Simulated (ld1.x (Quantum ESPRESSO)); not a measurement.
## oxygen PAW: all-electron and pseudo phase curves

```json
{"Element": "oxygen (O)", "Generator": "ld1.x (Quantum ESPRESSO) 7.5", "Type": "PAW", "Functional": "PBE", "Relativity": "scalar-relativistic", "Frozen core": "[He]", "Valence charge": "6", "Reference configuration": "2s1.5 2p4.5", "Partial waves": "2s (bound): rcut 0.64, rcutus 0.68 bohr; 2s channel at 2.2 Ry: rcut 0.64, rcutus 0.68 bohr; 2p (bound): rcut 2.00, rcutus 2.15 bohr; 2p channel at 1.4 Ry: rcut 2.00, rcutus 2.15 bohr; 3d channel at -0.1 Ry: rcut 1.60, rcutus 2.00 bohr; 3d channel at 1.05 Ry: rcut 1.60, rcutus 2.00 bohr", "Local potential": "all-electron potential smoothed inside 1.15 bohr (lloc = -1)", "Core correction": "Bessel-smoothed model core, default radius (core density twice the valence density)", "Augmentation charge": "BG, radius 0.75 bohr"}
```

The phase is arctan(r·u′/u) with u = r·R(r), unwrapped; energies in Ry, scanned from -4 to 5 Ry. A pole is an energy at which the radial function vanishes at the test radius. The pseudo phase is shifted by a multiple of π to meet the all-electron one at the reference energy, and phase errors are pseudo minus all-electron; the curves can meet again beyond the range given. Levels narrower than the energy grid can be missing from the lists of poles.

```json
{"channel": "s", "radius (bohr)": "2.34", "reference energy (Ry)": "-1.78", "poles, all-electron": "-1.58", "poles, pseudo": "-1.58", "unbroken range about the reference energy with phases within 0.05 rad": "the whole range", "phase error 1 Ry above the reference energy (rad)": "+0.000"}
{"channel": "p", "radius (bohr)": "2.34", "reference energy (Ry)": "-0.68", "poles, all-electron": "-0.40", "poles, pseudo": "-0.41, 2.88", "unbroken range about the reference energy with phases within 0.05 rad": "-0.8 to 1.7", "phase error 1 Ry above the reference energy (rad)": "-0.024"}
{"channel": "d", "radius (bohr)": "2.34", "reference energy (Ry)": "-0.10", "poles, all-electron": "4.01", "poles, pseudo": "4.01", "unbroken range about the reference energy with phases within 0.05 rad": "the whole range", "phase error 1 Ry above the reference energy (rad)": "+0.000"}
```

The ghost test of this file was not conclusive. Its overlap operator is not positive definite in a basis up to 400 Ry (lowest eigenvalue p -0.45), so the file is unfit for use: the generalised eigenproblem breaks down once the basis is large enough, and its test numbers describe a broken file.

Phases in the p channel:

```
E (Ry)  all-electron  pseudo
 -4.00         1.352   1.319
 -3.52         1.336   1.301
 -3.04         1.316   1.279
 -2.56         1.288   1.248
 -2.08         1.246   1.203
 -1.60         1.167   1.119
 -1.12         0.911   0.850
 -0.64        -1.192  -1.194
 -0.16        -1.703  -1.725
  0.32        -1.849  -1.872
  0.80        -1.985  -2.001
  1.28        -2.202  -2.204
  1.76        -2.689  -2.749
  2.24        -3.601  -4.045
  2.72        -4.178  -4.620
  3.20        -4.417  -4.854
  3.68        -4.538  -5.031
  4.16        -4.613  -5.232
  4.64        -4.665  -5.526
```

The calculation behind this took 1.1 s of wall time on one thread (processor not recorded).
